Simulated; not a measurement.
One change: `C[SiH2][NH][ZnH]` becomes `C[SiH2]NCF`.

PBE0-D4/def2-TZVP geometries, multiplicity 1. Each molecule was computed in one conformer, which needn't be the lowest.

Scalar relativity is left out up to krypton.

```json
{"property": "size of the dipole moment (PBE/def2-TZVPP) / D", "`C[SiH2][NH][ZnH]`": "0.86"}
{"property": "HOMO–LUMO gap (B3LYP/def2-TZVPP) / eV", "`C[SiH2][NH][ZnH]`": "6.04"}
{"property": "size of the dipole moment (ωB97M-V/def2-TZVPP) / D", "`C[SiH2][NH][ZnH]`": "0.98"}
{"property": "HOMO–LUMO gap (PBE/def2-TZVPP) / eV", "`C[SiH2][NH][ZnH]`": "4.50"}
{"property": "LUMO energy (PBE/def2-TZVPP) / eV", "`C[SiH2][NH][ZnH]`": "-1.19"}
{"property": "HOMO energy (PBE0/def2-TZVPP) / eV", "`C[SiH2][NH][ZnH]`": "-6.95"}
```

(1) Give the same properties after the change, and the shifts. (An estimate is asked.)

Results:

(1) The calculation gave: 
```
                                          property  `C[SiH2]NCF`  shift
    size of the dipole moment (PBE/def2-TZVPP) / D          1.69   0.83
             HOMO–LUMO gap (B3LYP/def2-TZVPP) / eV          7.85   1.81
size of the dipole moment (ωB97M-V/def2-TZVPP) / D          1.74   0.76
               HOMO–LUMO gap (PBE/def2-TZVPP) / eV          6.13   1.63
                 LUMO energy (PBE/def2-TZVPP) / eV         -0.09   1.10
                HOMO energy (PBE0/def2-TZVPP) / eV         -7.61  -0.66
```

With PBE0 the HOMO falls by 0.66 eV and the LUMO rises by 1.16 eV, so the gap widens by about 1.82 eV. PBE moves the HOMO by -0.53 eV and ωB97M-V by -0.68 eV. Dipoles are sizes alone; their direction can turn.

B3LYP here is the variant with VWN-RPA as its local correlation; programs differ in this.

Positive LUMOs are unbound, so they and the gaps depend on the basis.

Wall times of runs on species here (11 to 13 atoms): PBE0-D4/def2-TZVPP single point (2 runs), 2.9 to 3.6 s each; B97M-V/def2-TZVPP single point, 6.5 s; wB97M-V/def2-TZVPP single point (2 runs), 9 to 14 s each; PBE0-D4/def2-TZVP relaxation (2 runs), 48 to 52 s each; PBE0-D4/def2-TZVP vibrational analysis, 2.6 min. They ran on 4 threads of Arm Neoverse V1 or Intel Xeon Platinum 8488C. The hosts were shared, so the times are rough. The program was a development build.
